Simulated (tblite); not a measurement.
Start geometry of `F[Si](F)(F)OCC[SiH3]` from a force field or distance geometry (Å):
```
atom  x, y, z in Å
F1     3.944   -0.386   -1.215
Si2    2.798   -0.561   -0.111
F3     2.659   -2.115    0.287
F4     3.169    0.287    1.198
O5     1.349   -0.024   -0.687
C6     0.207   -0.104    0.154
C7    -0.986    0.456   -0.614
Si8   -2.588    0.447    0.327
H9     0.385    0.482    1.071
H10    0.021   -1.150    0.445
H11   -1.108   -0.117   -1.543
H12   -0.763    1.475   -0.925
H13   -2.946   -0.947    0.720
H14   -2.459    1.253    1.556
H15   -3.688    1.010   -0.512
```

Problem. What comes out of this run: GFN2-xTB geometry optimisation, gas phase in tblite 0.8.0?

Solution. 
```
atom  x, y, z in Å
F1     3.6664   -0.2530   -1.4067
Si2    2.8231   -0.5651   -0.1141
F3     3.0095   -2.1002    0.2310
F4     3.5026    0.1863    1.1041
O5     1.3452   -0.1228   -0.4391
C6     0.1185   -0.1314    0.2780
C7    -0.9730    0.4447   -0.5968
Si8   -2.6646    0.4795    0.2756
H9     0.2428    0.4602    1.1897
H10   -0.1114   -1.1620    0.5644
H11   -1.0304   -0.1473   -1.5107
H12   -0.6817    1.4521   -0.8964
H13   -3.0465   -0.8857    0.6423
H14   -2.5660    1.3020    1.4829
H15   -3.6389    1.0507   -0.6534
```

The energy falls by 0.268 eV over 49 L-BFGS steps, the largest force on an atom goes from 2.25 to 0.009 eV/Å, and the atoms move by 0.206 Å rms after alignment. The bond that changes most is Si2–O5 (fluorine-bound silicon to silyl ether oxygen), which shortens by 0.073 Å. Bonds longer at the end by more than 0.005 Å: 1 of 14; shorter: 11. Among the angles that change most is Si2–O5–C6, from 118.8° to 134.7°. Rotational constants go from 3352, 520.8, 516.3 to 3465, 500.9, 493.3 MHz. The orientation of the end geometry is arbitrary; only internal coordinates are fixed.

Hardware: an Intel Xeon Platinum 8259CL at 2.50 GHz with one thread, shared host. Cost: 0.56 s of wall time.

Its lowest GFN2-xTB frequency is 14 cm⁻¹, too small to tell a flat minimum from a shallow saddle. The numbers are those of one conformer.

The numbers are calculated, not measured.
